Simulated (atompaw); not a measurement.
# Logarithmic derivatives: Tb (Z = 65), PAW (atompaw)

* Element: terbium
* Generator: atompaw 4.2.0.5
* Type: PAW
* Functional: PBE
* Relativity: scalar-relativistic
* Frozen core: [Kr] 4d10 4f8
* Valence charge: 11
* Reference configuration: 5s2 5p6 5d1 6s2 6p0
* Partial waves: 5s (bound): rc 2.30 bohr; 6s (bound): rc 3.00 bohr; 5p (bound): rc 2.55 bohr; 6p (bound, empty): rc 3.00 bohr; 5d (bound): rc 3.00 bohr; 5d channel at 1.35 Ry: rc 3.00 bohr
* Local potential: bessel scheme, radius 2.40 bohr
* Core correction: smooth core density matched at 1.80 bohr
* Augmentation charge: besselshape compensation charge, radius 3.00 bohr; PAW radius 3.00 bohr; waves and projectors: custom polynom2 7 10 vanderbiltortho

The phase is arctan(r·u′/u) with u = r·R(r), unwrapped; energies in Ry, scanned from -6 to 5 Ry. A pole is an energy at which the radial function vanishes at the test radius. The pseudo phase is shifted by a multiple of π to meet the all-electron one at the reference energy, and phase errors are pseudo minus all-electron; the curves can meet again beyond the range given. Levels narrower than the energy grid can be missing from the lists of poles.

```
channel  radius (bohr)  reference energy (Ry)  poles, all-electron  poles, pseudo  unbroken range about the reference energy with phases within 0.05 rad  phase error 1 Ry above the reference energy (rad)
      s           3.01                  -0.31          -3.73, 2.01    -3.73, 2.10                                                              below 4.3                                             +0.006
      p           3.01                  -0.10          -1.95, 3.27    -1.95, 1.27                                                              below 0.4                                             -0.427
      d           3.01                  -0.18                 0.45           0.45                                                              below 2.3                                             +0.001
```

Phases in the p channel:

```
E (Ry)  all-electron  pseudo
 -6.00         1.427   1.428
 -5.76         1.423   1.425
 -5.52         1.419   1.421
 -5.28         1.415   1.417
 -5.04         1.411   1.412
 -4.80         1.406   1.407
 -4.56         1.400   1.401
 -4.32         1.394   1.395
 -4.08         1.387   1.388
 -3.84         1.379   1.380
 -3.60         1.369   1.370
 -3.36         1.357   1.358
 -3.12         1.342   1.342
 -2.88         1.321   1.320
 -2.64         1.284   1.284
 -2.40         1.199   1.198
 -2.16         0.336   0.332
 -1.92        -1.600  -1.601
 -1.68        -1.722  -1.723
 -1.44        -1.773  -1.774
 -1.20        -1.811  -1.813
 -0.96        -1.848  -1.850
 -0.72        -1.890  -1.892
 -0.48        -1.943  -1.944
 -0.24        -2.014  -2.014
  0.00        -2.121  -2.121
  0.24        -2.296  -2.304
  0.48        -2.616  -2.682
  0.72        -3.170  -3.458
  0.96        -3.764  -4.209
  1.20        -4.130  -4.618
  1.44        -4.329  -4.944
  1.68        -4.446  -5.446
  1.92        -4.522  -6.384
  2.16        -4.576  -7.056
  2.40        -4.617  -7.336
  2.64        -4.649  -7.476
  2.88        -4.676  -7.560
  3.12        -4.699  -7.617
  3.36        -4.720  -7.658
  3.60        -4.739  -7.689
  3.84        -4.758  -7.714
  4.08        -4.777  -7.734
  4.32        -4.796  -7.751
  4.56        -4.816  -7.765
  4.80        -4.839  -7.777
```

Cost: the atompaw run behind this took 17 s (wall time) on one thread (processor not recorded).
